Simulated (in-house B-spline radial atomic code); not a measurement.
BLYP excitations of the flerovium ion Fl²⁺

Method: BLYP. Computed with a B-spline radial code for spherical atoms: linear response of the closed shell [Rn] 5f14 6d10 7s2 with the functional's adiabatic kernel; scalar-relativistic (spin-free one-electron X2C), finite nucleus, no spin-orbit coupling, no double excitations, S, P, D and F terms only; shells from n = 5 respond. Only terms of natural parity with L up to 3 were computed.

The configuration is carried over from the isoelectronic series.

Spin-orbit coupling is strong here, so these LS terms don't match observed levels.

Command:
```bash
python run_td.py task.json out
```
Settings (radii: box in bohr, nucleus in fm):
```
Z                        114
electrons                112
configuration            [Rn] 5f14 6d10 7s2
hamiltonian              x2c
method                   b88,lyp
box_radius               29.48
rms_radius               6.10357
intervals                72
```

Cost of the run: 2.1 s on 1 thread of AMD EPYC 9R45 96-Core Processor (Zen 5), on a shared host.

The lowest states, in the order of their Tamm-Dancoff energies; the method's threshold (minus the highest occupied level) is 30.24 eV. Labels give the largest channel, * marks a mixed state, and oscillator strengths are full-response dipole values. Semilocal kernels can invert the small singlet-triplet splittings of Rydberg terms. Energies in eV:

```tsv
state	full response	Tamm-Dancoff	oscillator strength
7s → 7p 3P	13.123	13.169	-
7s → 7p 1P	14.592	14.697	0.562
6d → 7p 3P	15.604	15.624	-
6d → 7p 3F	15.602	15.625	-
6d → 7p 1F	?	?	-
6d → 7p 1P	17.405	17.722	1.88
7s → 8s 3S	20.522	20.524	-
7s → 8s 1S	?	?	-
7s → 7d 3D	22.557	22.561	-
7s → 7d 1D	22.671	22.672	-
6d → 8s 3D	22.745	22.747	-
6d → 8s 1D	22.883	22.890	-
7s → 8p 3P	23.868	23.872	-
7s → 8p 1P	24.033	24.060	0.0129
6d → 7d 3S	24.690	24.698	-
6d → 7d 3D	24.848	24.851	-
```

Problem. Where does 6d → 7p 1F lie?

Solution. At 16.087 eV in full response, 16.091 eV in Tamm-Dancoff.

Problem. Where does 7s → 8s 1S lie?

Solution. At 20.841 eV in full response, 20.859 eV in Tamm-Dancoff.

Problem. How large is the singlet-triplet splitting of 7s → 7p (P terms) in Tamm-Dancoff?

Solution. 1.53 eV, from the unrounded values.

Problem. What polarisabilities and dispersion coefficient does the method give?

Solution. Dipole 12.52 bohr³, quadrupole 39.59 bohr⁵, C6 115.6 hartree·bohr⁶ for two such species.
